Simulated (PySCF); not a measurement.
Cl2H2OSSi. Atoms are numbered in the order given.

```xyz
7

O      0.5475    -1.4063    -1.1718
Si     0.0802    -0.1999    -0.1607
S      1.6597     1.1813     0.0431
Cl    -1.6448     0.6352    -0.9143
Cl    -0.3385    -0.8827     1.7242
H     -0.1468    -1.9642    -1.5393
H      1.8041     1.3190    -1.2948
```

The structure is a stationary point at PBE0-D3(BJ)/def2-SVP. This is a generated structure with no PubChem entry under its InChIKey; it may be hypothetical. Other conformers were not sampled.

Calculation: PySCF with B3LYP/def2-TZVP.

ESP charges are fitted to the potential on shells at 1.4 to 2.0 van der Waals radii. Atomic charges (e):

```
atom  ESP fit  Löwdin  Mulliken  meta-Löwdin
----  -------  ------  --------  -----------
O1      -0.54   -0.10     -0.49        -0.74
Si2      0.22   -0.83         ?         1.10
S3      -0.17    0.20         ?        -0.26
Cl4     -0.12    0.23         ?        -0.30
Cl5     -0.04    0.25         ?        -0.28
H6       0.44    0.18      0.33         0.36
H7       0.21    0.06      0.16         0.11
```

Problem. Fill in the missing entries. (Estimate from the structure and the level; the computed values follow.)

Solution. 
- Si2, Mulliken: 0.69
- S3, Mulliken: -0.25
- Cl4, Mulliken: -0.22
- Cl5, Mulliken: -0.21

Problem. Give the Mayer and Wiberg (Löwdin basis) orders of the bonds. (Estimate from the structure and the level; the computed values follow.)

Solution. 
```csv
bond,Mayer,Wiberg
O1–Si2,1.23,1.72
Si2–S3,1.21,1.68
Si2–Cl4,1.15,1.81
Si2–Cl5,1.17,1.84
O1–H6,0.87,1.01
S3–H7,0.94,1.00
```
